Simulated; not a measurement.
iridium atom (Ir), quartet (core potentials on Ir). Base run: PBE/def2-SVP.

The program was given this input:
Input:
```yaml
crystal:
  periodic: [false, false, false]
  atoms:
    - {symbol: Ir, position_ang: [0.00000000, 0.00000000, 0.00000000]}
basis:
  gaussian:
    orbitals: def2-SVP
hamiltonian:
  xc: pbe
magnetization: {spin_polarized: true, initial_magnetization: 3}
```

The base run was repeated with changes; each row names its change, and settings that it needs were set with it.

```csv
change,ΔE vs base (eV),<S^2>
base,0.00,3.751
charge = 0; multiplicity = 8,11.22,15.750
charge = 1; multiplicity = 3,9.25,2.467
charge = 0; multiplicity = 8; reference = restricted open-shell,11.23,15.750
charge = 0; multiplicity = 2; reference = restricted open-shell,1.41,0.750
charge = -1; multiplicity = 1,0.06,0.000
charge = 2; multiplicity = 4,27.04,3.751
charge = 0; multiplicity = 6; reference = restricted open-shell,4.35,8.750
charge = 1; multiplicity = 1,11.04,0.000
charge = 0; multiplicity = 2,0.47,1.749
charge = 0; multiplicity = 6,4.33,8.750
reference = restricted open-shell,0.02,3.750
charge = 2; multiplicity = 4; reference = restricted open-shell,27.05,3.750
```

All states are at the same geometry, so the differences are vertical. Another spin state of an ion may lie lower. Anions depend strongly on diffuse functions, and one that lies above the neutral species isn't bound at this level. A row whose <S^2> is well above S(S+1) is a mixture of spin states.
